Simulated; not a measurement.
Question: Charge is removed step by step from the 4p down level of Mo+, starting from [Ar] 3d10 4s2 4p(up 3, down 3) 4d5. Calculated with a radial shooting solver on a logarithmic mesh with Libxc functionals: non-relativistic Kohn-Sham, SCAN, spin-polarised, spherical densities, point nucleus; open shells are filled with parallel spins first (spin-orbit coupling, left out, can overturn this in heavy ions); meta-GGA in the generalised Kohn-Sham scheme; relativity is left out, which matters for an element this heavy. At the starting occupation the eigenvalue is -42.758 eV. Estimate the energy to remove one whole electron from this level, the eigenvalue at the end, and how far E(n) bends from a straight line.

Answer: Delta-SCF 48.485 eV; final eigenvalue -54.504 eV; the deviation from the straight line is -1.466 eV at 0.5 electron removed, the largest on the grid computed. Slater's transition state (half an electron removed) gives 48.401 eV. Integrating minus the eigenvalue over the occupation (Janak's theorem) gives 48.477 eV. The mean slope of the eigenvalue, de/dn, is 11.7 eV per electron.

Time and hardware: 9 timed runs behind this took 0.15 to 0.16 s of wall time each (median 0.15 s), on one thread (processor not recorded).
